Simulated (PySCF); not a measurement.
PySCF was given this input:
```python
from pyscf import gto, scf, cc

mol = gto.Mole()
mol.atom = '''
    C     2.995435    0.716458    0.590609
    C     2.230111   -0.213190   -0.350548
    C     2.562465   -1.678676   -0.074084
    O     0.837388   -0.052896   -0.196439
    B     0.116121    1.077901   -0.448249
    O    -1.197095    1.115589   -0.222565
    C    -1.972730    0.010575    0.283667
    C    -3.188236    0.581418    1.002671
    C    -2.370713   -0.900682   -0.871471
    H     4.065949    0.599281    0.446223
    H     2.747906    0.484265    1.623875
    H     2.716680    1.749153    0.390691
    H     2.502416    0.029951   -1.390720
    H     1.995769   -2.321726   -0.742707
    H     3.623447   -1.857331   -0.224464
    H     2.299878   -1.928986    0.950940
    H    -1.341796   -0.548159    0.987206
    H    -3.786047   -0.223339    1.424004
    H    -3.796736    1.149619    0.303465
    H    -2.872379    1.245042    1.803605
    H    -2.963375   -0.345426   -1.595135
    H    -1.478459   -1.277266   -1.365374
    H    -2.954208   -1.741554   -0.503391
'''
mol.basis = 'sto-3g'
mol.charge = 0
mol.spin = 1
mol.verbose = 4
mol.build()

mf = scf.UHF(mol)
mf.kernel()

mycc = cc.CCSD(mf, frozen=9)
mycc.kernel()
et = mycc.ccsd_t()
print('E(CCSD(T)) = %.10f' % (mycc.e_tot + et))
```

Question: Estimate the SCF-reference Mulliken (on the basis functions themselves) charges in atom order that PySCF with CCSD(T)/STO-3G returns for this input.

Answer: C1 -0.19, C2 0.11, C3 -0.18, O4 -0.36, B5 0.36, O6 -0.35, C7 0.10, C8 -0.18, C9 -0.19, H10 0.06, H11 0.06, H12 0.06, H13 0.05, H14 0.07, H15 0.06, H16 0.06, H17 0.06, H18 0.06, H19 0.07, H20 0.07, H21 0.06, H22 0.07, H23 0.06

Question: Give the nuclear repulsion energy at the level CCSD(T)/STO-3G.

Answer: 455.0085 Eh

Question: Give the coupled-cluster correlation energy (without the perturbative part) at the level CCSD(T)/STO-3G.

Answer: -0.5341 Eh

Question: Predict the number of basis functions from CCSD(T)/STO-3G.

Answer: 59

Question: What MP2 correlation energy does CCSD(T)/STO-3G give?

Answer: -0.4150 Eh

Question: What SCF-reference HOMO energy does CCSD(T)/STO-3G give?

Answer: -6.32 eV

These values belong to the state on which the SCF converged, which isn't shown to be the lowest.
